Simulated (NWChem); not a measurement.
```tsv
	SMILES	formula	geometry optimised at
A	[PbH2]	PbH2, singlet	PBE0/def2-SVP
B	[Cl][Pb][Cl]	PbCl2, singlet	PBE0/def2-SVP
C	O[Se]Cl	HSeOCl	PBE0/def2-SVP
D	[OH][Mg][Cl]	MgHOCl	PBE0/def2-SVP
```

Rank by static isotropic polarisability, lowest first, as NWChem gives it at PBE0/def2-SVPD; def2 core potentials past Kr. Flexible species stand in one conformer each, which need not be the lowest.

D (38.4 bohr³), C (48.3 bohr³), A (50.7 bohr³), B (72.0 bohr³)
